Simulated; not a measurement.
Species: the europium ion Eu41+. Configuration: [Ne] 3s2 3p5.75 3d4 4d0.25 (fractional occupations, a model configuration). Method: scalar-relativistic Kohn-Sham, BLYP, spin-polarised, spherical densities, point nucleus; open shells are filled with parallel spins first (spin-orbit coupling, left out, can overturn this in heavy ions); computed with a radial shooting solver on a logarithmic mesh with Libxc functionals.

Local quantities along the radius. ELF = 1/(1 + alpha^2) is the electron localisation function; alpha = (tau - tau_W)/tau_unif compares the Pauli kinetic energy density with that of the uniform gas (summed over spins); 4 pi r^2 rho is in e/bohr. tau is taken from the large components.

r (bohr),ELF,alpha,4 pi r^2 rho
0.001624,0.999,0.02514,8.449
0.001831,0.999,0.02590,10.18
0.002064,0.999,0.02685,12.23
0.002327,0.999,0.02804,14.64
0.002624,0.999,0.02950,17.45
0.002958,0.999,0.03131,20.70
0.003309,0.999,0.03338,24.15
0.003731,0.999,0.03609,28.33
0.004207,0.998,0.03948,33.01
0.004743,0.998,0.04371,38.17
0.005348,0.998,0.04906,43.76
0.006029,0.997,0.05589,49.69
0.006798,0.996,0.06473,55.82
0.007665,0.994,0.07633,61.96
0.008573,0.992,0.09062,67.49
0.009666,0.988,0.1112,72.92
0.0109,0.981,0.1395,77.53
0.01229,0.969,0.1793,81.03
0.01385,0.947,0.2359,83.15
0.01562,0.909,0.3173,83.75
0.01761,0.842,0.4338,82.87
0.01986,0.737,0.5972,80.77
0.02221,0.611,0.7974,78.17
0.02504,0.476,1.050,75.44
0.02824,0.376,1.288,73.65
0.03184,0.330,1.425,73.72
0.0359,0.341,1.390,76.29
0.04047,0.407,1.208,81.51
0.04563,0.515,0.9712,88.76
0.05145,0.632,0.7628,96.62
0.05755,0.719,0.6251,102.7
0.06489,0.773,0.5420,105.9
0.07316,0.784,0.5242,104.1
0.08249,0.747,0.5823,96.82
0.093,0.641,0.7486,85.48
0.1049,0.469,1.063,72.93
0.1182,0.317,1.469,62.63
0.1333,0.265,1.667,57.25
0.1491,0.322,1.450,57.16
0.1681,0.486,1.028,60.41
0.1895,0.665,0.7098,63.38
0.2137,0.772,0.5430,62.25
0.241,0.812,0.4810,55.23
0.2717,0.802,0.4963,43.35
0.3063,0.735,0.6001,29.72
0.3454,0.570,0.8687,17.68
0.3863,0.316,1.471,9.599
0.4356,0.099,3.013,4.454
0.4911,0.027,6.043,1.941
0.5537,0.011,9.646,0.8547
0.6243,0.006,12.76,0.3851
0.7039,0.003,17.57,0.1637
0.7936,0.001,29.04,0.05923
0.8948,0.000,59.33,0.01693
1.001,0.000,140.5,0.004069
1.128,0.000,440.4,0.0006452

On this mesh the ELF has minima near r = 0.032, 0.13 bohr, which separate the shells, and maxima near 0.073 (0.78), 0.24 (0.81).

Self-consistent cycle (total energy in hartree, residual of the potential): 1: -9467.225743, 8e+01; 2: -9489.973784, 5e+01; 3: -9507.782627, 6e-01; 4: -9507.841633, 4e-01; 5: -9507.828873, 5e-03; 6: -9507.828791, 1e-04; 7: -9507.828797, 3e-05; 8: -9507.828798, 2e-05; 9: -9507.828798, 8e-06; 10: -9507.828798, 4e-06; 11: -9507.828798, 2e-06; 12: -9507.828798, 1e-08.

Timing: the calculation behind this took 0.17 s of wall time on one thread (processor not recorded).
